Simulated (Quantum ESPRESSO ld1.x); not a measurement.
Q: These are the eigenvalues of the occupied orbitals of an atom or ion with whole-number occupations (eV). All-electron calculation, scalar-relativistic Kohn-Sham, LDA (Slater exchange, Perdew-Zunger correlation), spin-polarised, spherical densities, point nucleus. Program: ld1.x of Quantum ESPRESSO 7.5.

1s up: -128985
1s down: -128985
2s up: -24596.9
2s down: -24596.8
2p up: -20113.7
2p down: -20113.6
3s up: -6367.63
3s down: -6366.85
3p up: -5137.09
3p down: -5136.28
3d up: -4144.07
3d down: -4143.40
4s up: -1733.74
4s down: -1733.11
4p up: -1332.74
4p down: -1332.14
4d up: -955.457
4d down: -954.800
4f up: -564.257
4f down: -563.392
5s up: -467.885
5s down: -465.379
5p up: -340.646
5p down: -337.582
5d up: -213.627
5d down: -210.013
6s up: -142.866
6s down: -138.547
6p up: -107.846
6p down: -104.007
5f up: -95.6992

Which element is it, and in what charge state? The configuration may be excited. Open shells, if any, are filled with parallel spins first.

A: Z = 96, curium, charge +7: Cm7+ in [Hg] 5f5 6p4. The list shows which subshells hold electrons but not how many an open one holds; the 1s level, -4740.1 hartree, gives Z - s = 97.4 by -(Z - s)^2/2, which with screening and relativity narrows Z to a few neighbours, and the depths of the outer levels then fix element, charge and occupations together.

Cost: the calculation behind this took 2.3 s (wall time) on one thread (processor not recorded).
